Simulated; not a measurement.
Coupled-cluster diagnostics for closo-2,3-C2B3 (C₂H₅B₃).

Geometry of the singlet (r2SCAN-D4/def2-SVP):

Cartesian coordinates in Å:
```
B -0.693 0.034 1.063
B 0.679 -0.072 -1.075
B -0.409 -0.980 -0.224
C 0.754 0.032 0.484
C -0.441 0.714 -0.316
H 1.654 0.295 1.042
H -0.808 1.699 -0.607
H -1.254 0.255 2.089
H 1.394 0.079 -2.014
H -0.877 -2.056 -0.442
```

Correlated methods freeze 5 core orbitals. Another isomer (singlet) lies 2.43 eV lower at PBE0-D4/def2-TZVP; other spin states weren't run for this one.

Question: Estimate the CCSD(T) correlation energy, the shares of MP2 and (T), T1 and the reference's ⟨S²⟩ for: charge 0, singlet, own geometry in def2-TZVP; and the rough time on 2 threads of Arm Neoverse V1 on a shared host.

Answer: 
```csv
state,basis,correlation (eV),MP2 share (%),(T) share (%),T1,⟨S²⟩ (pure),wall time
"charge 0, singlet, own geometry",def2-TZVP,-19.183,91.4,5.2,0.012,0.00 (0.00),49 s
```
Customary marks for T1 are 0.02 (closed shells), 0.045 (open shells) and about 0.05 (3d metals). T1 stays under 0.02 throughout.
